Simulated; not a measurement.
Species: Fm XXVI. Configuration: [Xe] 4f14 5d7. Calculated with a radial shooting solver on a logarithmic mesh with Libxc functionals: scalar-relativistic Kohn-Sham, BLYP, spin-polarised, spherical densities, finite nucleus; open shells are filled with parallel spins first (spin-orbit coupling, left out, can overturn this in heavy ions); Fermi nuclear charge, rms radius 5.89 fm (estimated from 0.836 A^(1/3) + 0.57 fm).

Normalised radial functions P(r) = r R(r), r in bohr:

```
   r/bohr * 6s up (the largest magnitude, 1.3, reaches the edge; | marks zero)
 0.001142                             |  *
 0.001319                             |  *
 0.001511                             |  *
 0.001731                             |   *
 0.001983                             |   *
 0.002272                             |   *
 0.002624                             |   *
 0.003006                             |   *
 0.003444                             |   *
 0.003946                             |   *
 0.004557                             |   *
 0.005221                             |   *
 0.005981                             |   *
 0.006853                             |   *
 0.007851                             |  *
 0.009067                             |  *
  0.01039                             | *
   0.0119                             |*
  0.01363                             *
  0.01575                           * |
  0.01804                          *  |
  0.02067                         *   |
  0.02368                        *    |
  0.02713                       *     |
  0.03133                       *     |
   0.0359                       *     |
  0.04113                        *    |
  0.04712                          *  |
  0.05441                             *
  0.06234                             |  *
  0.07142                             |     *
  0.08183                             |       *
  0.09375                             |        *
   0.1083                             |       *
    0.124                             |    *
   0.1421                             *
   0.1628                       *     |
    0.188                   *         |
   0.2154                 *           |
   0.2468                   *         |
   0.2828                        *    |
    0.324                             |   *
   0.3741                             |           *
   0.4286                             |                *
   0.4911                             |               *
   0.5626                             |        *
   0.6498                          *  |
   0.7444              *              |
   0.8529     *                       |
   0.9771  *                          |
    1.119     *                       |
    1.293           *                 |
    1.481                  *          |
    1.697                        *    |
    1.944                           * |
    2.245                            *|
    2.572                             *
    2.947                             *
```

6s up (empty): eigenvalue -552.52 eV, 5 radial nodes at r = 0.0131, 0.0551, 0.142, 0.306, 0.628 bohr, <r> = 0.968 bohr, 90 % of the charge inside 1.33 bohr.

The run behind this needed 0.37 s of wall time on one thread (processor not recorded).
